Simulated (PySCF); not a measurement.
Point groups of optimised structures. Level of theory: PBE0-D3(BJ)/def2-SVP geometry optimisation, gas phase in PySCF 2.14.0. The symmetry is that of the one conformer found, every atom within 0.08 Å of its image; none is proved a minimum here.

`[CH3:1][c:2]1[cH:3][cH:4][c:5]([NH2:6])[cH:7][cH:8]1` with H–C1–C2–C3 32° (nearest H): symmetry, top, dipole?

Cs; asymmetric top; symmetry number 1; 2 operations, which sort the 17 atoms into 11 sets; dipole 1.63 D, in the ac plane, which is the mirror; A, B, C = 5478, 1453, 1158 MHz.

Point group, rotor type and polarity of `[PH2:1][GeH2:2][PH2:3]` with H–P1–Ge2–P3 48° and -46°, P1–Ge2–P3–H -47° and 47°?

C2v; asymmetric top; symmetry number 2; 4 operations, which sort the 9 atoms into 4 sets; dipole 0.84 D, along b, the twofold axis; A, B, C = 7021, 1944, 1594 MHz; heavy atoms equivalent by symmetry: P1/P3.

`[CH3:1][C:2]([CH3:3])([CH3:4])[C:5]#[C:6][C:7]#[N:8]`: symmetry, top, dipole?

C3v; prolate symmetric top; symmetry number 3; 6 operations, which sort the 17 atoms into 8 sets; dipole 5.37 D, along the axis; A, B, C = 4530, 904.8, 904.8 MHz; heavy atoms equivalent by symmetry: C1/C3/C4.

`[F:1][c:2]1[cH:3][cH:4][cH:5][cH:6][cH:7][cH+:8]1` (charge +1): symmetry, top, dipole?

C2v; asymmetric top; symmetry number 2; 4 operations, which sort the 14 atoms into 8 sets; dipole about the centre of mass 3.27 D, along a, the twofold axis; A, B, C = 3755, 1928, 1274 MHz; heavy atoms equivalent by symmetry: C3/C8, C4/C7, C5/C6.

Point group, rotor type and polarity of `[O:1]=[CH:2][CH2:3][SeH:4]` with O1–C2–C3–Se4 0°, C2–C3–Se4–H 0°?

Cs; near-prolate asymmetric top; symmetry number 1; 2 operations, which sort the 8 atoms into 7 sets; dipole 2.53 D, in the ab plane, which is the mirror; heavy atoms equivalent by symmetry: none.

Timing: 5 timed runs behind this (PBE0-D3(BJ)/def2-SVP geometry optimisation; inputs of 8 to 17 atoms) took 15 s to 1.8 min of wall time each (median 37 s), on one thread of various AMD EPYC, Arm Neoverse and Intel Xeon processors (where recorded). Some hosts were shared with other jobs.
